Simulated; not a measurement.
A set of 12 reactions (ligand exchange), with CCSD(T)/CBS values in kJ/mol:

```
                                                               reaction      ΔE
     `O=C(S)N[SiH3]` + `C[S][Mg][OH]` → `C[S][Mg][O][SiH3]` + `NC(=O)S`   -68.6
    `[OH][Ti]([OH])([OH])[Cl]` + H₂S → `[OH][Ti]([OH])([OH])[SH]` + HCl    60.2
              `C[O][SnH]([NH2])[O]C` + H–F → `C[O][SnH]([F])[O]C` + NH₃   -59.1
     `[O]=[Mo](=[O])([F])[F]` + CH₃OH → `C[O][Mo](=[O])(=[O])[F]` + H–F     0.1
                          `O[Si](O)(O)CF` + H–F → `O[Si](O)(F)CF` + H₂O   -43.2
                                  `CB(O)S` + `O=CO` → `O=COB(O)S` + CH₄  -102.5
`CB(Cl)N([SiH3])[SiH3]` + `O[SiH3]` → `CB(Cl)O[SiH3]` + `[SiH3]N[SiH3]`   -28.7
                                 `B[AsH]N` + H₂Te → `N[AsH][TeH]` + BH₃   -41.8
                                `CB[SiH2]CC` + NH₃ → `CB[SiH2]N` + `CC`   -49.8
                                `[MgH][Br]` + CH₃OH → `C[O][MgH]` + HBr    89.2
    `BC([SiH3])[SiH2]Cl` + `N[SiH2]N` → `N[SiH2]N[SiH2]Cl` + `BC[SiH3]`   -52.1
  `[CH3][Ge]([NH2])([OH])[F]` + HCl → `[CH3][Ge]([NH2])([F])[Cl]` + H₂O   -38.1
```

Computed with an electronic-structure code on PBE0-D4/def2-TZVP structures; ΔE is electronic, products minus reactants. CCSD(T)/CBS adds triple-zeta CCSD(T) − MP2 to the extrapolated MP2 energy (def2 sets, frozen cores). This one scheme is used for every species. Functionals use def2-TZVPP. B3LYP here is the variant with VWN-RPA as its local correlation; programs differ in this. def2 core potentials past Kr. For As, Br, Ge, Mg, Mo, Sn, Te, Ti outer-core shells are correlated without core-valence functions, which leaves a few kJ/mol of doubt a bond. Scalar relativity is left out up to krypton. One conformer a species, not always the lowest.

(1) Give the mean, mean absolute and largest difference (level minus CCSD(T)/CBS, kJ/mol) for: PBE-D4, PBE0-D4, B3LYP-D4, ωB97M-V, B2PLYP, PBE, PBE0, SCS-MP2/def2-TZVPP, CCSD/def2-TZVPP, CCSD(T)/def2-TZVPP, HF/def2-QZVPP, SCS-MP2/def2-QZVPP, HF/CBS(def2), CCSD/CBS(def2). (Estimate.)

The largest T1 diagnostic in the set is 0.025, for `[O]=[Mo](=[O])([F])[F]` (customary mark 0.02).

CCSD(T)/CBS is a level of theory with its own doubt, and the functionals carry their triple-zeta basis error, so these figures describe this set and don't rank the functionals.

Answers

(1) Computed: 
```json
{"level": "PBE-D4", "mean": "1.9", "mean absolute": "4.5", "largest": "8.6"}
{"level": "PBE0-D4", "mean": "2.0", "mean absolute": "3.4", "largest": "9.0"}
{"level": "B3LYP-D4", "mean": "-2.8", "mean absolute": "4.0", "largest": "-9.2"}
{"level": "ωB97M-V", "mean": "0.9", "mean absolute": "2.9", "largest": "11.9"}
{"level": "B2PLYP", "mean": "-2.5", "mean absolute": "4.7", "largest": "-9.2"}
{"level": "PBE", "mean": "1.2", "mean absolute": "4.4", "largest": "13.7"}
{"level": "PBE0", "mean": "1.3", "mean absolute": "4.4", "largest": "11.1"}
{"level": "SCS-MP2/def2-TZVPP", "mean": "-0.7", "mean absolute": "2.2", "largest": "-4.8"}
{"level": "CCSD/def2-TZVPP", "mean": "0.8", "mean absolute": "3.3", "largest": "8.7"}
{"level": "CCSD(T)/def2-TZVPP", "mean": "1.3", "mean absolute": "1.8", "largest": "8.4"}
{"level": "HF/def2-QZVPP", "mean": "-6.3", "mean absolute": "15.6", "largest": "-29.8"}
{"level": "SCS-MP2/def2-QZVPP", "mean": "-1.6", "mean absolute": "2.8", "largest": "-7.4"}
{"level": "HF/CBS(def2)", "mean": "-6.4", "mean absolute": "15.7", "largest": "-29.9"}
{"level": "CCSD/CBS(def2)", "mean": "-0.4", "mean absolute": "2.1", "largest": "-4.4"}
```

Wall times of runs on species here (2 to 16 atoms): PBE-D4/def2-TZVPP single point (42 runs), 0.2 to 11 s each on 2 to 4 threads, plus one NVIDIA H100 GPU for 3 of the runs; B3LYP-D4/def2-TZVPP single point (42 runs), 0.25 to 25 s each on 2 to 4 threads, plus one NVIDIA H100 GPU for 3 of the runs; B97M-V/def2-TZVPP single point (33 runs), 0.45 to 23 s each on 2 to 4 threads, plus one NVIDIA H100 GPU for one of the runs; wB97M-V/def2-TZVPP single point (42 runs), 0.55 to 37 s each on 2 to 4 threads, plus one NVIDIA H100 GPU for 3 of the runs; PBE0-D4/def2-TZVP relaxation (42 runs), 0.6 s to 3 min each on 2 to 4 threads, plus one NVIDIA H100 GPU for 4 of the runs; PBE0-D4/def2-TZVP vibrational analysis (33 runs), 0.8 s to 5.3 min each on 2 to 4 threads, plus one NVIDIA H100 GPU for 2 of the runs. They ran on various AMD EPYC, Arm Neoverse and Intel Xeon processors (where recorded). Some hosts and some GPUs were shared, and the program was a development build.
